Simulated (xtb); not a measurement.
ClIn, charge +1, doublet, at a GFN2-xTB geometry (such geometries of metal compounds can be far from the true shape) (a state made from the parent by changing its charge; the spin is typed, not shown lowest), atoms displaced at random by about 0.06 Å a coordinate; GFN2-xTB run with xtb.

Starting point, a job that works:

Input for xtb:
```
$ xtb mol.xyz --gfn 2 --chrg 1 --uhf 1 --opt --json

# file mol.xyz
2

In    -0.00569662    -0.02805150    -0.67300619
Cl     0.11320527    -0.02634514     1.88555730
```

It converges to -5.34711 Eh.

Edit:
```diff
-$ xtb mol.xyz --gfn 2 --chrg 1 --uhf 1 --opt --json
+$ xtb mol.xyz --gfn 3 --chrg 1 --uhf 1 --opt --json
```

What happens when this is run?

--gfn 3 names no method. The program accepts it and gives the same energy as the correct input, -5.34711 Eh, so here the slip does no harm.

Edit:
```diff
-$ xtb mol.xyz --gfn 2 --chrg 1 --uhf 1 --opt --json
+$ xtb mol.xyz --gfn 2 --chrg 1 --uhf 1 --opt --solvent --json
```

What does the program do after this edit?

An option is misspelt. The program ignores the option; the run is otherwise unchanged.

Edit:
```diff
-$ xtb mol.xyz --gfn 2 --chrg 1 --uhf 1 --opt --json
+$ xtb mol.xyz --gfn 2 --chrg 1 --uhf 1 --opt --iterations 3 --json
```

What does the program do after this edit?

--iterations 3 is too few SCF cycles. The run doesn't converge: `-1- scf: Self consistent charge iterator did not converge`.
